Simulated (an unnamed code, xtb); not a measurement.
One start relaxed at several levels (xtb for GFN2-xTB, else the unnamed code in def2-TZVP; the unnamed code runs restricted): FH3O2Si2, drawn as O=[Si](O)[SiH2]F.

```xyz
8

F     -1.5196    -1.0988     1.1325
O     -0.6759     1.8653    -1.0490
O      1.6645     0.4141    -1.8202
Si     0.3620     0.4766    -0.9441
Si     0.1181    -0.9425     0.7631
H     -1.4529     1.9652    -0.4084
H      0.6653    -2.2555     0.3904
H      0.8383    -0.4246     1.9358
```
Charge 0, spin multiplicity 1.

Bonds are judged by distance (1.2 times the sum of covalent radii, 1.32 for bridging hydrogen, 1.5 where pieces are held stiffly; atoms across a flat four-ring of two O, N, S or halogen bridges, and doubly bridged s-block atoms, are not joined).

```json
[
 {"level": "GFN2-xTB", "first stationary point": "minimum", "lowering from it (kcal/mol)": "0.0", "final structure": "same bonds", "point group": "Cs", "F–Si bonds (Å)": "1.625", "O–Si bonds (Å)": "1.506 to 1.615", "Si–Si bonds (Å)": "2.283", "lowest mode (cm⁻¹)": "33", "rough cost (core-s, shared machine)": "-"},
 {"level": "PBE", "first stationary point": "minimum", "lowering from it (kcal/mol)": "0.0", "final structure": "same bonds", "point group": "Cs", "F–Si bonds (Å)": "1.628", "O–Si bonds (Å)": "1.533 to 1.643", "Si–Si bonds (Å)": "2.357", "lowest mode (cm⁻¹)": "54", "rough cost (core-s, shared machine)": "200"},
 {"level": "PBE0", "first stationary point": "minimum", "lowering from it (kcal/mol)": "0.0", "final structure": "same bonds", "point group": "Cs", "F–Si bonds (Å)": "(withheld)", "O–Si bonds (Å)": "(withheld)", "Si–Si bonds (Å)": "(withheld)", "lowest mode (cm⁻¹)": "55", "rough cost (core-s, shared machine)": "400"}
]
```

Task: Estimate the withheld PBE0 entries.

Result: 
- PBE0, F–Si bonds (Å): 1.608
- PBE0, O–Si bonds (Å): 1.513 to 1.621
- PBE0, Si–Si bonds (Å): 2.347

GFN2-xTB: Another start of this set ends 46.4 kcal/mol lower at this level (O=[SiH]O[SiH2]F; C1).
PBE: Another start of this set ends 60.3 kcal/mol lower at this level (F[SiH]1O[SiH2]O1; Cs).
PBE0: Another start of this set ends 68.3 kcal/mol lower at this level (F[SiH]1O[SiH2]O1; Cs).
